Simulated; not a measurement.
Species: Sg I. Configuration: [Hg] 5f14 6p5 6d5 7s2 (not the ground configuration). Method: scalar-relativistic Kohn-Sham, RPBE, spin-polarised, spherical densities, finite nucleus; open shells are filled with parallel spins first (spin-orbit coupling, left out, can overturn this in heavy ions); Fermi nuclear charge, rms radius 5.97 fm (estimated from 0.836 A^(1/3) + 0.57 fm); computed with a radial shooting solver on a logarithmic mesh with Libxc functionals.

Normalised radial functions P(r) = r R(r), r in bohr:

r	5f down	7s down	7p up
0.0007769	0.0000	0.0308	0.0007
0.001087	0.0000	0.0366	0.0012
0.001509	0.0000	0.0423	0.0019
0.002112	0.0000	0.0476	0.0032
0.002932	0.0000	0.0511	0.0052
0.004102	0.0000	0.0511	0.0085
0.005695	0.0001	0.0451	0.0133
0.007969	0.0002	0.0298	0.0206
0.01106	0.0005	0.0042	0.0299
0.01548	0.0018	-0.0307	0.0404
0.02166	0.0056	-0.0637	0.0476
0.03007	0.0162	-0.0733	0.0435
0.04208	0.0449	-0.0365	0.0187
0.05841	0.1106	0.0419	-0.0249
0.08174	0.2441	0.1025	-0.0626
0.1135	0.4432	0.0514	-0.0452
0.1588	0.6324	-0.0950	0.0377
0.2204	0.5998	-0.1245	0.0891
0.3084	0.1492	0.0746	0.0039
0.4282	-0.5778	0.1933	-0.1190
0.5992	-1.1285	-0.0469	-0.0624
0.8318	-1.1283	-0.2967	0.1350
1.164	-0.7438	-0.1182	0.2026
1.616	-0.3481	0.3263	0.0210
2.261	-0.1114	0.6196	-0.2721
3.139	-0.0249	0.5930	-0.4621
4.392	-0.0032	0.3660	-0.4705
6.097	-0.0002	0.1574	-0.3602
8.532	0.0000	0.0392	-0.1838
11.84	0.0000	0.0051	-0.0625
16.57	0.0000	0.0003	-0.0130

5f down: eigenvalue -31.166 eV, 1 radial node at r = 0.332 bohr, <r> = 0.852 bohr, 90 % of the charge inside 1.31 bohr. 7s down: eigenvalue -5.410 eV, 6 radial nodes at r = 0.0116, 0.0496, 0.129, 0.278, 0.573, 1.28 bohr, <r> = 3.13 bohr, 90 % of the charge inside 4.69 bohr. 7p up (empty): eigenvalue -1.418 eV, 5 radial nodes at r = 0.0490, 0.139, 0.311, 0.668, 1.66 bohr, <r> = 4.88 bohr, 90 % of the charge inside 7.51 bohr.

Cost: the run behind this needed 0.36 s on one thread (processor not recorded).
